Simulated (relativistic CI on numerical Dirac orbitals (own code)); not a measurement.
Radial Dirac CI calculation of La³⁺: levels, rates and radial parameters.

Command:

```sh
python run_levels.py task.json out
```

Input:

```
atom La  Z=57  charge=3  electrons=54
nucleus A=139  rms_radius_fm=4.8550
hamiltonian dirac-coulomb  breit=on  qed=on  c_scale=1
orbitals kli  potential=per-configuration
slater_scale 0.85
correlation p86
mixing on
configurations
  [Kr] 4d10 5s2 5p6
  [Kr] 4d10 5s2 5p5 5d
  [Kr] 4d10 4f2 5s2 5p4
  [Kr] 4d10 5s2 5p4 5d2
  [Kr] 4d10 4f 5s2 5p5
  [Kr] 4d10 5s2 5p5 5f
  [Kr] 4d10 5s 5p6 5d
  [Kr] 4d10 5s2 5p5 6s
  [Kr] 4d10 5s2 5p5 6p
  [Kr] 4d10 4f 5s2 5p4 5d
  [Kr] 4d10 5s 5p6 5f
  [Kr] 4d10 5s2 5p5 6d
  [Kr] 4d10 5s2 5p4 5f2
  [Kr] 4d10 5s2 5p5 7s
  [Kr] 4d10 4f2 5p6
  [Kr] 4d10 5s2 5p5 7p
  [Kr] 4d10 5p6 5d2
  [Kr] 4d10 4f 5s 5p6
  [Kr] 4d10 5s2 5p5 7d
  [Kr] 4d10 5s2 5p5 5g
  [Kr] 4d10 5s2 5p5 6f
  [Kr] 4d10 5s2 5p5 8s
  [Kr] 4d10 5s2 5p5 8p
  [Kr] 4d10 4f 5s2 5p4 5f
  [Kr] 4d10 4f 5s2 5p4 6s
  [Kr] 4d10 5s 5p6 6p
  [Kr] 4d10 4f 5s 5p5 5d
  [Kr] 4d10 4f2 5s 5p5
  [Kr] 4d10 5s2 5p4 5d 5f
  [Kr] 4d10 5s 5p6 6s
  [Kr] 4d10 5s 5p5 5d2
  [Kr] 4d10 5s2 5p4 5d 6s
  [Kr] 4d10 5s 5p6 6d
  [Kr] 4d10 5s 5p6 7s
  [Kr] 4d10 5s 5p6 7p
  [Kr] 4d10 5s2 5p4 6s2
  [Kr] 4d10 5p6 5f2
  [Kr] 4d10 4f 5s 5p5 5f
end
```

Hardware: one thread of Neoverse-V2, on a shared host. Rates were computed among at most 500 levels.

How large is the problem, and how long does it take?

2416 determinants at the lowest M give 2416 levels; 362 SCF iterations in all; about 5.1 s of CPU and 0.21 GiB at the peak.
